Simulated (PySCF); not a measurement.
How PBE and PBE0 compare on the dipole moment of molecules with a metal or metalloid centre.

Values in D, from PySCF. Where two bases are given, the first is that of PBE. PBE0 is a level with its own limits.

| system | basis | PBE | PBE0 | PBE − PBE0 |
|---|---|---|---|---|
| Al(Cl)(SiH3)2 singlet | def2-TZVP | 1.15 | 1.27 | -0.12 |
| B(F)(Vi)2 singlet | def2-TZVP | 1.77 | 1.92 | -0.15 |
| B(H)(Me)2 singlet | def2-TZVP | 0.48 | 0.45 | 0.03 |
| Si(H)3(F) singlet | def2-TZVP | 1.26 | 1.37 | -0.11 |
| B(H)(I)2 singlet | def2-TZVP | 0.01 | 0.13 | -0.11 |
| Sn(F)(SiH3) singlet | def2-TZVP | 2.66 | 2.82 | -0.16 |
| Al2(mu-OH)2(Cl)4 singlet | def2-TZVP | 0.01 | 0.01 | 0.00 |
| Mn(CO)5(Me) singlet | def2-TZVP | 0.39 | 0.09 | 0.31 |
| Si(CCH)(H)2(NMe2) singlet | def2-TZVP | 0.80 | 0.79 | 0.01 |
| Sn(Me)(OH)(OMe)2 singlet | def2-SVP | 1.55 | 1.71 | -0.16 |
| Si(Cl)2(GeH3)(OH) singlet | def2-TZVP | 0.85 | 0.86 | 0.00 |
| Be(Et)(iPr) singlet | def2-SVP | 0.17 | 0.23 | -0.06 |
| F[SiH2]c1ccc([SiH](Cl)Cl)cc1 singlet | def2-SVP | 1.38 | 1.56 | -0.18 |
| Be(H)(SiMe3) singlet | def2-TZVP | 0.13 | 0.02 | 0.10 |
| Sn(H)(Cl)(Et)2 singlet | def2-SVP | 2.88 | 3.03 | -0.15 |
| Si(Cl)(H)(OSiH3)2 singlet | def2-TZVP | 0.81 | 0.84 | -0.03 |
| Si(Vi)(OMe)2(NH2) singlet | def2-SVP | 0.38 | 0.44 | -0.05 |
| Ge(H)(F)2(Cl) singlet | def2-TZVP | 2.04 | 2.18 | -0.15 |
| Al(H)(Me)(OMe) singlet | def2-TZVP | 0.03 | 0.12 | -0.09 |
| Si(Et)2(OH)(NH2) singlet | def2-SVP | 0.63 | 0.69 | -0.06 |
| Si(OH)2(OMe)(SH) singlet | def2-TZVP | 1.20 | 1.20 | 0.00 |
| Cd(SMe)(SeH) singlet | def2-TZVP | 1.49 | 1.50 | -0.01 |
| Te(iPr)(SMe) singlet | def2-TZVP | 1.78 | 1.87 | -0.09 |
| [SiH3]/C=C/[SiH](Cl)Cl singlet | def2-TZVP | 1.73 | 1.85 | -0.12 |

The mean difference from PBE0 is -0.06 D (median -0.08) and the mean absolute one 0.09 D (median 0.10); PBE lies above in 5 and below in 19 of 24 cases. It is closest for Si(OH)2(OMe)(SH) singlet (0.00), Al2(mu-OH)2(Cl)4 singlet (0.00), Si(Cl)2(GeH3)(OH) singlet (0.00) and furthest off for Mn(CO)5(Me) singlet (0.31), F[SiH2]c1ccc([SiH](Cl)Cl)cc1 singlet (-0.18), Sn(F)(SiH3) singlet (-0.16).
